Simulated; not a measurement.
`C=C[SiH]1CN1` and `F[SiH]1CN1` differ in one atom or group.

PBE0-D4/def2-TZVP geometries, multiplicity 1. Each molecule was computed in one conformer, which needn't be the lowest.

```
                                        property  `C=C[SiH]1CN1`
           LUMO energy (ωB97M-V/def2-TZVPP) / eV            1.08
size of the dipole moment (B3LYP/def2-TZVPP) / D            1.89
              HOMO energy (PBE0/def2-TZVPP) / eV           -6.56
           HOMO–LUMO gap (B3LYP/def2-TZVPP) / eV            5.21
              LUMO energy (PBE0/def2-TZVPP) / eV           -0.91
               LUMO energy (PBE/def2-TZVPP) / eV           -1.84
```

Problem. What does the change do to each property? (Estimate.)

Solution. Computed: 
```
                                        property  `F[SiH]1CN1`  shift
           LUMO energy (ωB97M-V/def2-TZVPP) / eV          2.06   0.98
size of the dipole moment (B3LYP/def2-TZVPP) / D          0.58  -1.31
              HOMO energy (PBE0/def2-TZVPP) / eV         -7.13  -0.57
           HOMO–LUMO gap (B3LYP/def2-TZVPP) / eV          7.07   1.86
              LUMO energy (PBE0/def2-TZVPP) / eV          0.45   1.36
               LUMO energy (PBE/def2-TZVPP) / eV         -0.40   1.44
```

With PBE0 the HOMO falls by 0.57 eV and the LUMO rises by 1.36 eV, so the gap widens by about 1.93 eV. PBE moves the HOMO by -0.43 eV and ωB97M-V by -0.65 eV. Dipoles are sizes alone; their direction can turn.

B3LYP here is the variant with VWN-RPA as its local correlation; programs differ in this.

Positive LUMOs are unbound, so they and the gaps depend on the basis.

Wall times of runs on species here (8 to 12 atoms): PBE0-D4/def2-TZVPP single point (2 runs), 2.2 to 2.3 s each on 2 to 4 threads; B97M-V/def2-TZVPP single point, 7.5 s on 2 threads; wB97M-V/def2-TZVPP single point (2 runs), 7 to 8.5 s each on 2 to 4 threads; PBE0-D4/def2-TZVP relaxation (2 runs), 24 to 60 s each on 2 to 4 threads; PBE0-D4/def2-TZVP vibrational analysis, 79 s on 2 threads. They ran on Arm Neoverse V2 or Intel Xeon Platinum 8488C. The hosts were shared, and the program was a development build.
